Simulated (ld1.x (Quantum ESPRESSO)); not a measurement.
## Building the TM potential for Dy (Z = 66) (LDA (PZ), scalar-relativistic).

ld1.x (Quantum ESPRESSO) 7.5 input, shortened:

```
&input
   title='Dy', zed=66., rel=1, dft='PZ', iswitch=3,
   config='[Xe] 4f10 5d0 6s2 6p0'
 /
 &inputp
   pseudotype=2, tm=.true., lloc=-1, rcloc=1.40,
   nlcc=.false.
 /
4
5S  1  0   2.00   0.00  2.10  2.10  0.0
5P  2  1   6.00   0.00  1.80  1.80  0.0
5D  3  2   0.00   0.00  3.45  3.45  0.0
4F  4  3  10.00   0.00  1.30  1.30  0.0
 &test
   configts(1)='4f10 5s2 5p6 5d0 6s2 6p0'
 /
```

Occupied shells without a wave of their own: 6s. They enter only through the test configuration that unscreens the potential.

All-electron outer shells of the reference configuration (LDA (PZ), scalar-relativistic, ld1.x):

| shell | level (eV) | outermost node (bohr) | outermost maximum (bohr) |
| --- | --- | --- | --- |
| 4p | -290.99 | 0.28 | 0.51 |
| 4d | -152.87 | 0.26 | 0.53 |
| 5s | -49.06 | 0.63 | 1.16 |
| 5p | -25.47 | 0.67 | 1.33 |
| 6s | -3.90 | 1.57 | 3.40 |
| 4f | -3.32 | – | 0.54 |
| 5d | -1.34 | 0.76 | 2.14 |
| 6p | -1.21 | 1.92 | 4.76 |

**Question.** Is a potential produced?

**Answer.** No. ld1.x (Quantum ESPRESSO) 7.5 stopped with "run_pseudo: Errors in PS-KS equation": the pseudo-atom solver did not find the valence states with the expected number of nodes, which is the usual sign of a ghost state. Before that it printed "Warning: n=2, l=0 expected 1 nodes, found 2".

Time and hardware: the calculation behind this lasted 0.69 s of wall time on one thread (processor not recorded).
